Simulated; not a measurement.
Isolated molecules relaxed with PBE0-D4/def2-TZVP; ΔE leaves out vibrations. CCSD(T)/CBS adds triple-zeta CCSD(T) − MP2 to the extrapolated MP2 energy (def2 sets, frozen cores). This one scheme is used for every species. DFT in def2-TZVPP. Elements past krypton have def2 core potentials. For Sn outer-core shells are correlated without core-valence functions, which leaves a few kJ/mol of doubt a bond. One conformer a species, not always the lowest.

`C[O][Sn][Cl]` + NH₃ → `[NH2][Sn][Cl]` + CH₃OH  (ligand exchange at the Sn–O bond)

`C[O][Sn][Cl]`:

Z-matrix (Å, degrees):
```
C
O 1 1.405
H 1 1.095 2 109.5
H 1 1.095 2 112.6 3 120.9
H 1 1.095 2 109.5 3 -118.3
Sn 2 1.958 1 131.7 3 -121.3
Cl 6 2.388 2 98.6 1 0.0
```

NH₃:

```xyz
4

N    -0.040   -0.171    0.220
H    -0.203   -0.645   -0.660
H    -0.662    0.627    0.247
H     0.905    0.190    0.193
```

`[NH2][Sn][Cl]`:

```xyz
5

N     0.321    0.692   -0.112
Sn    0.768   -1.261   -0.098
Cl   -1.464   -1.909    0.439
H    -0.605    1.047    0.074
H     0.980    1.431   -0.303
```

CH₃OH:

Cartesian coordinates in Å:
```
C -0.335 0.109 -0.054
O 1.058 0.047 -0.257
H -0.730 0.835 -0.766
H -0.595 0.447 0.957
H -0.828 -0.853 -0.240
H 1.429 -0.585 0.361
```

CCSD(T)/CBS gives +31.8 kJ/mol.

(1) Another level gave +31.4 kJ/mol. Which?
A. r2SCAN/def2-TZVPP
B. BLYP-D4/def2-TZVPP
C. HF/def2-TZVPP
D. PBE-QIDH/def2-TZVPP

(2) What do rigid-rotor, harmonic-oscillator terms from PBE0-D4/def2-TZVP frequencies (298.15 K, 1 bar) make of the CCSD(T)/CBS value? (Estimate.)

Largest T1 diagnostic among the species: 0.017.

Answers

(1) A. r2SCAN 31.4, BLYP-D4 38.9, PBE-QIDH 26.6, HF/def2-TZVPP 22.1 kJ/mol.

(2) The calculation gave: ΔZPE = +1.3 kJ/mol, ΔH = +30.8 kJ/mol, ΔS = 10 J/(mol·K), ΔG = +27.8 kJ/mol.

The D4 term adds +3.8 kJ/mol with B3LYP and +2.2 kJ/mol with PBE0; it sums over pairs of atoms, weighted by their polarisabilities, and B3LYP, whose exchange is more repulsive, gets the larger term. From r2SCAN to r2SCAN0 (25 % exact exchange), in def2-TZVPP and without D4, ΔE moves by −4.7 kJ/mol. In def2-TZVPP, CCSD(T) changes the Hartree–Fock value by +6.9 kJ/mol (the triples alone add +2.1 kJ/mol) and MP2 changes it by +8.5 kJ/mol.

B3LYP here is the variant with VWN-RPA as its local correlation; programs differ in this.

CCSD(T)/CBS has its own doubt, a few kJ/mol and more with outer-core shells, so smaller differences from it don't rank the levels.

Wall times of runs on species here (4 to 7 atoms): BLYP-D4/def2-TZVPP single point (4 runs), 0.46 to 1.4 s each; PBE0-D4/def2-TZVPP single point (4 runs), 0.46 to 2 s each; PBE0-D4/def2-TZVP relaxation (4 runs), 2.4 to 21 s each; CCSD(T)/def2-TZVPP single point (4 runs), 1.6 to 46 s each; PBE0-D4/def2-TZVP vibrational analysis (4 runs), 7.5 to 77 s each. They ran on 2 to 4 threads of various AMD EPYC, Arm Neoverse and Intel Xeon processors (where recorded). Some hosts were shared with other jobs. The program was a development build.
